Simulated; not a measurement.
Ideal-gas functions of CH4AlGeI, SMILES `[I][Al]1[CH2][GeH2]1` at 400 K and 1 bar, from a frequency run at PBE0-D4/def2-TZVP.

Molar mass 242.54 g/mol, point group Cs (symmetry number 1), electronic degeneracy 1, moments of inertia 52.097, 1138.927, 1181.447 u Å². Harmonic wavenumbers (cm⁻¹, unscaled): 76, 94, 178, 190, 373, 392, 489, 562, 572, 733, 825, 837, 864, 1345, 2121, 2139, 3082, 3153.

Use S(trans) = R[1.5 ln M + 2.5 ln T − 1.1517]; rotational temperatures θ = 24.2544 K / I; S(rot) = R[ln(√π/σ · √(T³/θAθBθC)) + 1.5]; for each mode x = 1.438777 ν̃/T, S = R[x/(eˣ − 1) − ln(1 − e⁻ˣ)] and H = RT x/(eˣ − 1); 1 cm⁻¹ = 0.0119627 kJ/mol; R = 8.31446 J/(mol·K).

By hand: the entropy, in J/(mol·K).

Translation 183.4. Rotation: θ = 0.4656, 0.0213, 0.0205 K, giving 127.3. Vibration, mode by mode: 19.12, 17.37, 12.16, 11.64, 6.47, 6.11, 4.61, 3.75, 3.64, 2.31, 1.78, 1.72, 1.59, 0.39, 0.03, 0.03, 0.00, 0.00, in all 92.7. Electronic 0.0. Sum 403.4 J/(mol·K).

By hand: H − E and G − E in kJ/mol, counted from the electronic energy.

Zero-point energy ½ × 18025 × 0.0119627 = 107.8; thermal vibration 19.1; translation, rotation and pV give 4 RT = 13.3. H − E = 140.2 kJ/mol, and G − E = 140.2 − 400 × 403.4/1000 = -21.2 kJ/mol.

Vibration gives 23 % of the entropy, 36.5 J/(mol·K) of it from the modes under 150 cm⁻¹: soft modes count most, and the harmonic formula is weakest for them.

Wall times of runs on this molecule (8 atoms): PBE0-D4/def2-TZVP relaxation, 53 s; PBE0-D4/def2-TZVP vibrational analysis, 2.5 min. They ran on 4 threads (processor not recorded). The program was a development build.
